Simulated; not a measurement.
Reactions of GeH6O3Si, SMILES `[OH][GeH2][SiH](O)O`.

Program: an electronic-structure code. Geometries: PBE0-D4/def2-TZVP. ΔE: electronic, gas phase. CCSD(T)/CBS is the MP2 limit (def2-TZVPP, def2-QZVPP) plus CCSD(T) − MP2 in def2-TZVPP, frozen cores. This one scheme is used for every species. DFT in def2-TZVPP. B3LYP here is the variant with VWN-RPA as its local correlation; programs differ in this. Elements past krypton have def2 core potentials. For Ge, Te, Zr outer-core shells are correlated without core-valence functions, which leaves a few kJ/mol of doubt a bond. Scalar relativity is left out up to krypton. Each species was taken in one conformer, which may not be the lowest.

```json
{"reaction": "`[OH][GeH2][SiH](O)O` + H₂Te → `[OH][GeH2][TeH]` + `O[SiH2]O`", "CCSD(T)/CBS(def2) (kJ/mol)": "?"}
{"reaction": "`[OH][GeH2][SiH](O)O` + `CN[SiH2]Cl` → `[OH][GeH2][SiH](O)Cl` + `CN[SiH2]O`", "CCSD(T)/CBS(def2) (kJ/mol)": "?"}
{"reaction": "`[OH][GeH2][SiH](O)O` + `N=C(O)O` → `O[SiH](O)O` + `N=[C](O)[GeH2][OH]`", "CCSD(T)/CBS(def2) (kJ/mol)": "-128"}
{"reaction": "`[OH][GeH2][SiH](O)O` + `[OH][GeH2][OH]` → `[OH][GeH2][O][SiH](O)O` + `[OH][GeH3]`", "CCSD(T)/CBS(def2) (kJ/mol)": "-139"}
{"reaction": "`[OH][GeH2][SiH](O)O` + `O[SiH](O)O` → `[OH][GeH2][O][SiH](O)O` + `O[SiH2]O`", "CCSD(T)/CBS(def2) (kJ/mol)": "-59"}
{"reaction": "`[OH][GeH2][SiH](O)O` + `C#[C][Zr]([OH])([F])[O]C` → `CO[SiH](O)[GeH2][OH]` + `C#[C][Zr]([OH])([OH])[F]`", "CCSD(T)/CBS(def2) (kJ/mol)": "9"}
{"reaction": "`[OH][GeH2][SiH](O)O` + `CCl` → `O[SiH](O)CCl` + `[OH][GeH3]`", "CCSD(T)/CBS(def2) (kJ/mol)": "8"}
{"reaction": "`[OH][GeH2][SiH](O)O` + `[CH3][Ge]([OH])([F])[Cl]` → `[OH][GeH2][SiH](O)F` + `[CH3][Ge]([OH])([OH])[Cl]`", "CCSD(T)/CBS(def2) (kJ/mol)": "?"}
{"reaction": "`[OH][GeH2][SiH](O)O` + `N=C(O)C[SiH2]Cl` → `O[SiH](O)C[SiH2]Cl` + `N=[C](O)[GeH2][OH]`", "CCSD(T)/CBS(def2) (kJ/mol)": "-21"}
{"reaction": "`[OH][GeH2][SiH](O)O` + `CO[SiH](C)O` → `C[SiH](O)[O][GeH2][OH]` + `C[SiH](O)O`", "CCSD(T)/CBS(def2) (kJ/mol)": "-167"}
```

Problem. Fill in the missing values. (Best estimate.)

Solution. The calculation gave: `[OH][GeH2][SiH](O)O` + H₂Te → `[OH][GeH2][TeH]` + `O[SiH2]O`: -64.9 kJ/mol; `[OH][GeH2][SiH](O)O` + `CN[SiH2]Cl` → `[OH][GeH2][SiH](O)Cl` + `CN[SiH2]O`: +7.5 kJ/mol; `[OH][GeH2][SiH](O)O` + `[CH3][Ge]([OH])([F])[Cl]` → `[OH][GeH2][SiH](O)F` + `[CH3][Ge]([OH])([OH])[Cl]`: -5.8 kJ/mol.

Largest T1 diagnostic: 0.017, for `C#[C][Zr]([OH])([OH])[F]`.

Wall-clock times of runs on species here (3 to 14 atoms): PBE0-D4/def2-TZVPP single point (26 runs), 0.25 to 13 s each on 2 to 4 threads, plus one NVIDIA H100 GPU for 7 of the runs; MP2/def2-QZVPP single point (23 runs), 3.6 to 27 s each on 2 to 4 threads, plus one NVIDIA H100 GPU for 9 of the runs; CCSD(T)/def2-QZVPP single point (3 runs), 3 to 29 s each on 2 to 4 threads; PBE0-D4/def2-TZVP vibrational analysis (17 runs), 1.5 s to 3.1 min each on 2 to 4 threads, plus one NVIDIA H100 GPU for 2 of the runs. They ran on various AMD EPYC, Arm Neoverse and Intel Xeon processors (where recorded). Some hosts and some GPUs were shared, and the program was a development build.
